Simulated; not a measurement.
Isolated molecules relaxed with PBE0-D4/def2-TZVP; ΔE leaves out vibrations. CCSD(T)/CBS is the MP2 limit (def2-TZVPP, def2-QZVPP) plus CCSD(T) − MP2 in def2-TZVPP, frozen cores. Functionals use def2-TZVPP. For Se outer-core shells are correlated without core-valence functions, which leaves a few kJ/mol of doubt a bond. Scalar relativity is left out up to krypton. One conformer a species, not always the lowest.

Reaction (ligand exchange at the Si–O bond): `CSBO[SiH3]` + `N=C[SeH]` → `[SiH3]/N=C\[SeH]` + `CSBO`

`CSBO[SiH3]`:

Cartesian coordinates in Å:
```
C -1.495 -1.128 -1.798
S -0.624 -0.926 -0.227
B 0.173 0.676 -0.416
O 0.939 1.194 0.569
Si 1.396 0.700 2.081
H -1.340 -0.248 -2.422
H -1.115 -2.010 -2.310
H -2.559 -1.254 -1.604
H 0.020 1.291 -1.434
H 2.108 -0.600 1.996
H 2.298 1.744 2.616
H 0.200 0.561 2.949
```

`N=C[SeH]`:

```xyz
6

N    -0.658   -0.779   -0.995
C    -0.105    0.008   -0.186
Se    0.708   -0.682    1.389
H    -1.050   -0.278   -1.790
H    -0.032    1.095   -0.286
H     1.138    0.637    1.869
```

`[SiH3]/N=C\[SeH]`:

Cartesian coordinates in Å:
```
Si 1.050 -0.762 -0.941
N 0.722 0.010 0.574
C -0.306 0.551 1.027
Se -2.018 0.733 0.138
H 2.173 -0.035 -1.581
H 1.450 -2.161 -0.654
H -0.121 -0.768 -1.867
H -0.328 0.996 2.026
H -2.622 1.436 1.276
```

`CSBO`:

```xyz
9

C     0.859    1.341   -0.396
S    -0.858    0.790   -0.234
B    -0.663   -0.919    0.271
O    -1.785   -1.648    0.486
H     1.539    0.525   -0.157
H     1.035    1.673   -1.418
H     1.036    2.172    0.286
H     0.437   -1.382    0.408
H    -1.600   -2.551    0.753
```

CCSD(T)/CBS gives +43.9 kJ/mol.

(1) Another level gave +57.6 kJ/mol. Which?
A. HF/def2-TZVPP
B. PBE0/def2-TZVPP
C. ωB97M-V/def2-TZVPP
D. PBE-D4/def2-TZVPP

Largest T1 diagnostic among the species: 0.013.

Answers

(1) A. HF/def2-TZVPP 57.6, ωB97M-V 44.0, PBE0 36.4, PBE-D4 30.0 kJ/mol.

From PBE to PBE0 (25 % exact exchange), in def2-TZVPP and without D4, ΔE moves by +6.1 kJ/mol. In def2-TZVPP, CCSD(T) changes the Hartree–Fock value by −13.1 kJ/mol (the triples alone add −3.2 kJ/mol) and MP2 changes it by −16.2 kJ/mol.

CCSD(T)/CBS has its own doubt, a few kJ/mol and more with outer-core shells, so smaller differences from it don't rank the levels.

Wall times of runs on species here (6 to 12 atoms): PBE-D4/def2-TZVPP single point (4 runs), 1.4 to 2.8 s each; PBE0-D4/def2-TZVPP single point (4 runs), 1.5 to 3.4 s each; wB97M-V/def2-TZVPP single point (4 runs), 6.5 to 13 s each; MP2/def2-QZVPP single point (4 runs), 9 to 28 s each; CCSD(T)/def2-TZVPP single point (4 runs), 23 s to 3 min each; PBE0-D4/def2-TZVP vibrational analysis (3 runs), 45 s to 2.8 min each. They ran on 2 to 4 threads of Arm Neoverse V1 or Arm Neoverse V2. The hosts were shared, so the times are rough. The program was a development build.
